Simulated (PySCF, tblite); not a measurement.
Isomers of C6H14P2. Method: GFN2-xTB as coded in tblite; computed harmonic values from a numerical Hessian at the method's own geometry, unscaled. Errors from tens to a few hundred cm⁻¹ against measured bands are possible. Modes of hydrogen on phosphorus can be 10 to 20 % off. One conformer each.

Electronic energies: PBE0/pcSseg-1 single points on the GFN2-xTB geometries (PySCF, gas phase).

| SMILES | electronic energy, lowest = 0 (kcal/mol) |
| --- | --- |
| C=P1(C)CCPCC1 | 33.6 |
| C=CC[P@](=C)(P)CC | 58.4 |
| C=CP(CC)P(C)C | 11.5 |
| CC/C(C)=P\P(C)C | 9.6 |
| CC(C)=PCP(C)C | 14.6 |
| PP1CCCCCC1 | 0.0 |
| C=CC[P@](C)(P)=CC | 55.4 |

**Question.** How do GFN2-xTB zero-point energies change the relative energies?

**Answer.** 
| SMILES | ZPE (kcal/mol) | of it from modes above 1550 cm⁻¹ | electronic (kcal/mol) | with ZPE, lowest = 0 (kcal/mol) | lowest mode (cm⁻¹) | rings |
| --- | --- | --- | --- | --- | --- | --- |
| PP1CCCCCC1 | 116.9 | 57.2 | 0.0 | 0.0 | 105 | 1 |
| CC/C(C)=P\P(C)C | 115.7 | 60.0 | 9.6 | 8.5 | 15 | 0 |
| C=CP(CC)P(C)C | 114.1 | 62.6 | 11.5 | 8.7 | 40 | 0 |
| CC(C)=PCP(C)C | 114.4 | 59.8 | 14.6 | 12.1 | 33 | 0 |
| C=P1(C)CCPCC1 | 112.9 | 58.0 | 33.6 | 29.6 | 71 | 1 |
| C=CC[P@](C)(P)=CC | 110.4 | 60.5 | 55.4 | 48.9 | 33 | 0 |
| C=CC[P@](=C)(P)CC | 110.6 | 60.5 | 58.4 | 52.1 | 42 | 0 |

The zero-point energies span 6.5 kcal/mol, from `C=CC[P@](C)(P)=CC` to `PP1CCCCCC1`. The order is unchanged.

**Question.** And how do the electronic energies of GFN2-xTB itself compare?

**Answer.** `PP1CCCCCC1` 0.0; `CC/C(C)=P\P(C)C` 22.3; `C=CP(CC)P(C)C` 30.2; `CC(C)=PCP(C)C` 34.9; `C=P1(C)CCPCC1` 48.9; `C=CC[P@](C)(P)=CC` 66.3; `C=CC[P@](=C)(P)CC` 66.0 kcal/mol, lowest = 0. Against the energies above, taken from the same isomer `PP1CCCCCC1`, the largest difference is 20.3 kcal/mol.

**Question.** What do entropy and thermal enthalpy add at 298.15 K and 1 bar (rigid rotor, harmonic oscillator, one conformer each)?

**Answer.** 
```
           SMILES  point group  symmetry number  S (cal/(mol K))  H − H(0) (kcal/mol)  ZPE + H − H(0) − TS (kcal/mol)
       PP1CCCCCC1           C1                1             95.6                 6.72                            95.1
    C=CP(CC)P(C)C           C1                1            112.5                 8.68                            89.3
    CC(C)=PCP(C)C           C1                1            110.0                 8.41                            90.0
    C=P1(C)CCPCC1           Cs                1             98.1                 7.24                            90.9
C=CC[P@](C)(P)=CC           C1                1            112.7                 8.74                            85.5
C=CC[P@](=C)(P)CC           C1                1            108.9                 8.41                            86.5
```

Not tabulated: `CC/C(C)=P\P(C)C` (lowest mode only 15 cm⁻¹).

Wall times with 22 atoms in the input, where recorded: PBE0/pcSseg-1 NMR shielding in PySCF (7 runs), 40 s to 2.7 min each. They ran on one thread of Arm Neoverse V1 or Intel Xeon Platinum 8488C (where recorded). The times give a sense of scale. Some hosts were shared, so the times are rough.
